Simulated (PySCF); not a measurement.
**15N chemical shifts**

- structure optimised with PBE0-D3(BJ)/def2-SVP
- σ from GIAO-PBE0/pcSseg-1
- program: PySCF 2.14
- averaged over atoms made equivalent by symmetry, fast rotation or ring inversion, in vacuum, single conformer, no relativistic terms

Shieldings were converted by a linear fit to measured shifts: 15N (scatter 7.2 ppm rms vs CH3NO2, solution or neat liquid). Occasional misses reach two or three times the rms, and more in compound classes unlike the fitted ones.

Question: Give the 15N shifts of `CC(C)[Si@@H]1N[SiH2]N[Si@@H](C)N1`, `CCC[Si@@H]1N[SiH2]N[Si@H](C)N1`, `CCC[Si@@H]1N[SiH2]N[Si@@H](C)N1`.

Answer: 
| compound | environment | δ (ppm) |
| --- | --- | --- |
| [CH3:1][CH:2]([CH3:3])[Si@@H:4]1[NH:5][SiH2:6][NH:7][Si@@H:8]([CH3:9])[NH:10]1 | N10: nitrogen bonded to 2 Si, H, in a 6-membered ring | -353.1 |
| [CH3:1][CH:2]([CH3:3])[Si@@H:4]1[NH:5][SiH2:6][NH:7][Si@@H:8]([CH3:9])[NH:10]1 | N7: nitrogen bonded to 2 Si, H, in a 6-membered ring | -354.5 |
| [CH3:1][CH:2]([CH3:3])[Si@@H:4]1[NH:5][SiH2:6][NH:7][Si@@H:8]([CH3:9])[NH:10]1 | N5: nitrogen bonded to 2 Si, H, in a 6-membered ring | -363.4 |
| [CH3:1][CH2:2][CH2:3][Si@@H:4]1[NH:5][SiH2:6][NH:7][Si@H:8]([CH3:9])[NH:10]1 | N10: nitrogen bonded to 2 Si, H, in a 6-membered ring | -370.2 |
| [CH3:1][CH2:2][CH2:3][Si@@H:4]1[NH:5][SiH2:6][NH:7][Si@H:8]([CH3:9])[NH:10]1 | N7: nitrogen bonded to 2 Si, H, in a 6-membered ring | -376.6 |
| [CH3:1][CH2:2][CH2:3][Si@@H:4]1[NH:5][SiH2:6][NH:7][Si@H:8]([CH3:9])[NH:10]1 | N5: nitrogen bonded to 2 Si, H, in a 6-membered ring | -377.9 |
| [CH3:1][CH2:2][CH2:3][Si@@H:4]1[NH:5][SiH2:6][NH:7][Si@@H:8]([CH3:9])[NH:10]1 | N10: nitrogen bonded to 2 Si, H, in a 6-membered ring | -339.0 |
| [CH3:1][CH2:2][CH2:3][Si@@H:4]1[NH:5][SiH2:6][NH:7][Si@@H:8]([CH3:9])[NH:10]1 | N5: nitrogen bonded to 2 Si, H, in a 6-membered ring | -353.3 |
| [CH3:1][CH2:2][CH2:3][Si@@H:4]1[NH:5][SiH2:6][NH:7][Si@@H:8]([CH3:9])[NH:10]1 | N7: nitrogen bonded to 2 Si, H, in a 6-membered ring | -360.4 |

Question: Order these by 15N shift, lowest first.
A. CCN(C)c1ccc(C)cc1
B. C[N](C)[GeH2][SiH2]C1CC1
C. c1c[se]cn1

Answer: B (-381.9 ppm, nitrogen bonded to 2 C, Ge), A (-324.1 ppm, aniline-type nitrogen), C (-49.1 ppm, pyridine-type nitrogen of an azole).

Relativistic effects, spin–orbit coupling among them, are left out; they matter for the fourth-row atoms present and their neighbours.

Timing: 6 timed runs behind this (PBE0/pcSseg-1 NMR shielding; inputs of 8 to 27 atoms) took 20 s to 3.9 min of wall time each (median 2.3 min), on 1 to 2 threads of various AMD EPYC, Arm Neoverse and Intel Xeon processors (where recorded). Some hosts were shared, so the times are rough.
